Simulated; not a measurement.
A set of 12 reactions (redistribution), with CCSD(T)/CBS values in kJ/mol:

```csv
reaction,ΔE
`[F][GeH2][F]` + `[F][Hf]([F])([F])[Br]` → `[F][GeH2][Br]` + `[F][Hf]([F])([F])[F]`,-30.7
`B[SiH](F)Cl` + `BC(=C)[NH][GeH3]` → `F[SiH](Cl)[NH][GeH3]` + `BC(B)=C`,-163.8
`O[SiH]([SiH3])[O][AlH2]` + `[SiH3][CH2][GaH2]` → `O[SiH]([SiH3])[GaH2]` + `[AlH2][O]C[SiH3]`,241.5
`NC[SiH2]S[SiH3]` + `C=C[SiH2]N` → `N[SiH2]S[SiH3]` + `C=C[SiH2]CN`,1.4
`[Cl][In]([Cl])[Cl]` + `C[SiH](O)[GeH2][OH]` → `[CH3][In]([Cl])[Cl]` + `[OH][GeH2][SiH](O)Cl`,-8.5
`CC[Si]OC` + `[OH][SbH][OH]` → `CO[Si]O` + `C[CH2][SbH][OH]`,-126.1
`CB(N)N` + `C[SiH2]B(O)Cl` → `CB(N)B(O)Cl` + `C[SiH2]N`,30.9
`CC[O][GeH]([O]C)[O]C` + `[F][Al]([Cl])[Cl]` → `C[O][GeH]([F])[O]C` + `CC[O][Al]([Cl])[Cl]`,13.4
`CC(C)[O][Sn][O]C(C)C` + `[OH][Ge][SH]` → `CC(C)[O][Sn][SH]` + `CC(C)[O][Ge][OH]`,-18.1
`[OH][Ti]([OH])([OH])[Cl]` + `O=C=N[SiH2]F` → `[OH][Ti]([OH])([F])[Cl]` + `O=C=N[SiH2]O`,-1.2
`CC[Si](F)(F)Cl` + `N[Si]Cl` → `F[Si](F)(Cl)Cl` + `CC[Si]N`,67.1
`[SeH][SiH]1BO1` + `[NH2][Ge]([Cl])([Cl])[Cl]` → `[Cl][Ge]([Cl])([Cl])[SeH]` + `N[SiH]1BO1`,-35.5
```

Gas-phase electronic energies from the program, PBE0-D4/def2-TZVP geometries. CCSD(T)/CBS is the MP2 limit (def2-TZVPP, def2-QZVPP) plus CCSD(T) − MP2 in def2-TZVPP, frozen cores. This one scheme is used for every species. DFT in def2-TZVPP. B3LYP here is the variant with VWN-RPA as its local correlation; programs differ in this. def2 core potentials past Kr. For Br, Ga, Ge, Hf, In, Sb, Se, Sn, Ti outer-core shells are correlated without core-valence functions, which leaves a few kJ/mol of doubt a bond. Scalar relativity is left out up to krypton. Each species was taken in one conformer, which may not be the lowest.

**Question.** Give the mean, mean absolute and largest difference (level minus CCSD(T)/CBS, kJ/mol) for: r2SCAN-D4, PBE0-D4, ωB97M-V, B2PLYP, PBE0, B3LYP, HF/def2-TZVPP, SCS-MP2/def2-TZVPP, CCSD/def2-TZVPP, CCSD(T)/def2-TZVPP, SCS-MP2/def2-QZVPP, HF/CBS(def2), MP2/CBS(def2), CCSD/CBS(def2). (Best estimate.)

**Answer.** The calculation gave: 
```tsv
level	mean	mean absolute	largest
r2SCAN-D4	-0.4	4.9	14.2
PBE0-D4	-1.1	6.7	-23.5
ωB97M-V	-2.1	3.4	-7.4
B2PLYP	-1.3	2.9	-7.2
PBE0	-1.3	6.6	-24.1
B3LYP	-1.8	6.4	-19.0
HF/def2-TZVPP	-0.7	8.4	-21.5
SCS-MP2/def2-TZVPP	-1.0	2.9	7.4
CCSD/def2-TZVPP	-0.8	2.0	-6.2
CCSD(T)/def2-TZVPP	-0.5	1.6	-4.1
SCS-MP2/def2-QZVPP	-0.6	2.7	9.6
HF/CBS(def2)	-0.5	8.6	-23.1
MP2/CBS(def2)	-0.5	3.6	14.9
CCSD/CBS(def2)	-0.3	1.3	-3.7
```

The largest T1 diagnostic in the set is 0.024, for `[OH][Ti]([OH])([OH])[Cl]` (customary mark 0.02).

CCSD(T)/CBS is a level of theory with its own doubt, and the functionals carry their triple-zeta basis error, so these figures describe this set and don't rank the functionals.

Wall-clock times of runs on species here (4 to 23 atoms): PBE0-D4/def2-TZVPP single point (48 runs), 0.65 to 13 s each on 2 to 6 threads, plus one NVIDIA H100 GPU for 8 of the runs; wB97M-V/def2-TZVPP single point (48 runs), 1.9 to 27 s each on 2 to 6 threads, plus one NVIDIA H100 GPU for 8 of the runs; MP2/def2-QZVPP single point (45 runs), 4.4 to 72 s each on 2 to 6 threads, plus one NVIDIA H100 GPU for 8 of the runs; PBE0-D4/def2-TZVP vibrational analysis (36 runs), 8 s to 6.5 min each on 2 to 4 threads, plus one NVIDIA H100 GPU for one of the runs. They ran on various AMD EPYC, Arm Neoverse and Intel Xeon processors (where recorded). Some hosts and some GPUs were shared with other jobs. The program was a development build.
